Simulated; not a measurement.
Neutral europium, 63 electrons, occupied as [Xe] 4f7 6s2.

Method: non-relativistic Kohn-Sham, PBE, spin-polarised, spherical densities, point nucleus; open shells are filled with parallel spins first (spin-orbit coupling, left out, can overturn this in heavy ions); relativity is left out, which matters for an element this heavy; computed with a radial shooting solver on a logarithmic mesh with Libxc functionals.

Energy parts (eV):
total: -283718.56
kinetic: 283632.58
electron-nucleus: -673288.45
Hartree: 112285.01
exchange-correlation: -6347.71

Orbitals (lengths in bohr, moments of r in powers of bohr; r(90%) holds 90 % of the orbital's charge):
orbital,occ.,eigenvalue (eV),<r^2>,r(90%),<r>
1s up,1,-45545.20,0.0007753,0.0428,0.02408
1s down,1,-45545.20,0.0007753,0.0428,0.02408
2s up,1,-7220.432,0.01235,0.157,0.1026
2s down,1,-7220.362,0.01235,0.157,0.1026
2p up,3,-6863.070,0.009194,0.141,0.08706
2p down,3,-6863.032,0.009193,0.141,0.08706
3s up,1,-1581.653,0.08039,0.388,0.2656
3s down,1,-1578.743,0.08023,0.388,0.2653
3p up,3,-1423.238,0.07539,0.381,0.2554
3p down,3,-1420.585,0.07522,0.380,0.2551
3d up,5,-1128.037,0.06048,0.353,0.2270
3d down,5,-1126.123,0.06030,0.352,0.2267
4s up,1,-309.2672,0.4067,0.862,0.6006
4s down,1,-303.4586,0.4068,0.862,0.6006
4p up,3,-247.8828,0.4307,0.895,0.6156
4p down,3,-242.0812,0.4310,0.895,0.6158
4d up,5,-138.8202,0.4968,0.983,0.6546
4d down,5,-133.0433,0.4989,0.985,0.6557
4f up,7,-7.7737,1.063,1.54,0.8951
4f down,0,-2.7170,1.374,1.74,0.9801
5s up,1,-40.2015,2.414,2.11,1.465
5s down,1,-37.5187,2.516,2.16,1.495
5p up,3,-23.9144,3.123,2.43,1.657
5p down,3,-21.8380,3.306,2.51,1.704
6s up,1,-3.4888,22.70,6.59,4.474
6s down,1,-3.2993,24.11,6.79,4.611

The highest occupied level is 6s down at -3.299 eV. The density falls to 0.001 e/bohr^3 at r = 5.38 bohr. Summed over all electrons, <r^2> = 88.14 bohr^2, which gives a Langevin (diamagnetic) susceptibility term of -69.8 x 10^-6 cm^3/mol. Spin moment in Bohr magnetons: 7. The spin density at the nucleus is 0.762 e/bohr^3 (1s 0.004, 2s -0.323, 3s -4.530, 4s 0.830, 5s 4.317, 6s 0.464). The electron density at the nucleus is 1.779e+05 e/bohr^3.

The calculation behind this needed 0.66 s (wall time) on one thread (processor not recorded).
